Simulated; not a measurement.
Reactions of `CCO[SiH2]P`.

Calculated with an electronic-structure code (gas phase, PBE0-D4/def2-TZVP geometries, no zero-point term in ΔE). CBS: MP2 limit from def2 TZ/QZ plus the TZ coupled-cluster correction, frozen cores. This one scheme is used for every species. DFT in def2-TZVPP. Elements past krypton have def2 core potentials. For Ge, Se, Sn outer-core shells are correlated without core-valence functions, which leaves a few kJ/mol of doubt a bond. Scalar relativity is left out up to krypton. One conformer a species, not always the lowest.

```csv
reaction,PBE-D4 (kJ/mol),r2SCAN-D4 (kJ/mol),CCSD(T)/CBS(def2) (kJ/mol)
`CCO[SiH2]P` + `[CH3][Zn][NH2]` → `[CH3][Zn][PH2]` + `CCO[SiH2]N`,-74,-79,-80
`CCO[SiH2]P` + `[F][SnH3]` → `F[SiH2]P` + `CC[O][SnH3]`,5,5,-2
`CCO[SiH2]P` + HCl → `CCO[SiH2]Cl` + PH₃,-81,-90,-91
`CCO[SiH2]P` + `C[SiH2][GeH3]` → `CCO[SiH3]` + `C[SiH2][GeH2][PH2]`,-2,-2,-5
`CCO[SiH2]P` + `SC=[Se]` → `PSC=[Se]` + `CCO[SiH3]`,18,19,16
`CCO[SiH2]P` + `COB(O)S` → `COB(S)OC` + `CO[SiH2]P`,64,65,67
`CCO[SiH2]P` + CH₄ → `CCO[SiH2]C` + PH₃,31,27,23
`CCO[SiH2]P` + BH₃ → `B[SiH2]OCC` + PH₃,38,41,43
`CCO[SiH2]P` → `[SiH3]P` + `CC=O`,158,171,174
`CCO[SiH2]P` + `[CH3][GeH]([F])[Cl]` → `P[SiH2]Cl` + `CC[O][GeH]([CH3])[F]`,29,32,28
```

Largest T1 diagnostic: 0.017, for `SC=[Se]`.

Wall-clock times of runs on species here: PBE0-D4/def2-TZVP vibrational analysis (19 runs), 1.5 s to 5.1 min each. They ran on 2 to 4 threads of various Arm Neoverse processors (where recorded). Some shared hosts; development build.
